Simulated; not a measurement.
Reactions of ClH₄SbSi, SMILES `Cl[SiH2][SbH2]`.

Calculated with an electronic-structure code (gas phase, PBE0-D4/def2-TZVP geometries, no zero-point term in ΔE). CCSD(T)/CBS is the MP2 limit (def2-TZVPP, def2-QZVPP) plus CCSD(T) − MP2 in def2-TZVPP, frozen cores. This one scheme is used for every species. Functionals use def2-TZVPP. B3LYP here is the variant with VWN-RPA as its local correlation; programs differ in this. def2 core potentials past Kr. For Ge, Sb, Te outer-core shells are correlated without core-valence functions, which leaves a few kJ/mol of doubt a bond. Scalar relativity is left out up to krypton. Each species was taken in one conformer, which may not be the lowest.

| reaction | B3LYP-D4 (kcal/mol) | CCSD/CBS(def2) (kcal/mol) | HF/CBS(def2) (kcal/mol) | CCSD(T)/CBS(def2) (kcal/mol) |
| --- | --- | --- | --- | --- |
| `Cl[SiH2][SbH2]` + `CC[NH][GeH3]` → `CC[N]([GeH3])[SiH2]Cl` + stibine | -11.4 | -10.5 | -11.1 | -10.8 |
| `Cl[SiH2][SbH2]` + `BN[SiH3]` → `BN([SiH3])[SiH2]Cl` + stibine | -4.9 | -4.9 | -7.2 | -4.8 |
| `Cl[SiH2][SbH2]` + silanol → `[SiH3][O][SbH2]` + `[SiH3]Cl` | 5.4 | 6.1 | 0.9 | 6.5 |
| `Cl[SiH2][SbH2]` + H₂S → `[SH][SbH2]` + `[SiH3]Cl` | -3.0 | -2.6 | -6.1 | -2.3 |
| `Cl[SiH2][SbH2]` + `N[SiH](O)F` → `N[SiH](F)[O][SbH2]` + `[SiH3]Cl` | 4.3 | 5.4 | 1.4 | 5.5 |
| `Cl[SiH2][SbH2]` + CH₃SH → `SC[SiH2][SbH2]` + HCl | 22.5 | 22.4 | 26.8 | 21.7 |
| `Cl[SiH2][SbH2]` + H₂Te → `[SbH2][TeH]` + `[SiH3]Cl` | -11.6 | -11.8 | -14.9 | -11.6 |
| `Cl[SiH2][SbH2]` + `CCN` → `CC[NH][SbH2]` + `[SiH3]Cl` | 11.9 | 11.9 | 10.3 | 11.7 |
| `Cl[SiH2][SbH2]` + `CCN` → `CCN[SiH2]Cl` + stibine | -9.5 | -8.6 | -11.6 | -8.3 |
| `Cl[SiH2][SbH2]` + `N[SiH3]` → `[SiH3]N[SiH2]Cl` + stibine | -10.1 | -9.8 | -13.4 | -9.4 |

Largest T1 diagnostic: 0.014, for `[SbH3]`.

Wall times of runs on species here (2 to 16 atoms): PBE0-D4/def2-TZVPP single point (23 runs), 0.2 to 4.8 s each on 2 to 4 threads, plus one NVIDIA H100 GPU for one of the runs; PBE0-D4/def2-TZVP vibrational analysis (21 runs), 1.5 s to 3.2 min each on 2 to 4 threads, plus one NVIDIA H100 GPU for 2 of the runs. They ran on various AMD EPYC, Arm Neoverse and Intel Xeon processors (where recorded). Some hosts and some GPUs were shared, and the program was a development build.
